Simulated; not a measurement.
Isoelectronic series with 14 electrons, all held in the configuration [Ne] 3s2 3p2, which need not be the ground one along the series. All-electron calculation, Dirac Kohn-Sham, PBEsol, spin-unpolarised, spherical densities, point nucleus; open shells fill j = l - 1/2 first. Program: a radial shooting solver on a logarithmic mesh with Libxc functionals. Total energies (hartree) and mean radii <r> (bohr) (* marks an orbital that is empty in some or all of the ions):

ion	E (hartree)	3p3/2*	3p1/2	3s1/2	2p3/2
Bi69+	-15675.4607	0.1610	0.1480	0.1583	0.06197
Pa77+	-19414.4755	0.1444	0.1298	0.1394	0.05584
Es85+	-23768.1480	0.1306	0.1142	0.1231	0.05072
Bh93+	-28887.1719	0.1190	0.1005	0.1087	0.04637
Mc101+	-35030.0599	0.1090	0.08795	0.09570	0.04263

Run times: 5 timed runs behind this needed 0.07 to 0.08 s of wall time each (median 0.07 s), on one thread (processor not recorded).
